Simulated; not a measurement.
Reaction (redistribution): `FB(F)OC(F)(F)F` + `C=[N][SnH3]` → `C=NB(F)F` + `FC(F)(F)[O][SnH3]`

Isolated molecules relaxed with PBE0-D4/def2-TZVP; ΔE leaves out vibrations. CCSD(T)/CBS is the MP2 limit (def2-TZVPP, def2-QZVPP) plus CCSD(T) − MP2 in def2-TZVPP, frozen cores. DFT in def2-TZVPP. HSE06 is defined as in plane-wave codes. def2 core potentials past Kr. For Sn outer-core shells are correlated without core-valence functions, which leaves a few kJ/mol of doubt a bond. Each species was taken in one conformer, which may not be the lowest.

(1) Is it downhill or uphill in electronic energy at CCSD(T)/CBS, and by how much? (Estimate.)

(2) What do these levels give: PBE0-D4, r2SCANh-D4, r2SCAN0-D4, r2SCAN, r2SCANh, HSE06, HF/def2-SVP, CCSD/def2-SVP, MP2/def2-TZVPP, SCS-MP2/def2-TZVPP, CCSD/def2-TZVPP, MP2/def2-QZVPP? (Estimate.)

Largest T1 diagnostic among the species: 0.014.

## Answers

(1) Computed: Downhill: ΔE = -2.8 kcal/mol.

(2) The program gave: PBE0-D4 -3.7, r2SCANh-D4 -3.7, r2SCAN0-D4 -3.3, r2SCAN -4.0, r2SCANh -3.7, HSE06 -3.8, HF/def2-SVP -4.9, CCSD/def2-SVP -3.0, MP2/def2-TZVPP -1.6, SCS-MP2/def2-TZVPP -2.1, CCSD/def2-TZVPP -1.8, MP2/def2-QZVPP -2.3 kcal/mol.

Leaving LDA and LC-ωPBE aside and taking each functional with its dispersion term where it has one, the values, not all of them listed here, spread over 3.0 kcal/mol, from BLYP-D4 to PBE-QIDH. LDA lies +1.0 kcal/mol from PBE without D4. From BLYP to BHLYP (50 % exact exchange), in def2-TZVPP and without D4, ΔE moves by +1.6 kcal/mol.

Wall times of runs on species here (7 to 9 atoms): BLYP-D4/def2-TZVPP single point (4 runs), 1.7 to 2.5 s each; r2SCAN0-D4/def2-TZVPP single point (4 runs), 4 to 6 s each; MP2/def2-QZVPP single point (4 runs), 14 to 24 s each; CCSD(T)/def2-TZVPP single point (4 runs), 71 s to 7.5 min each. They ran on 2 to 4 threads of Arm Neoverse V1 or Arm Neoverse V2. The hosts were shared with other jobs. The program was a development build.
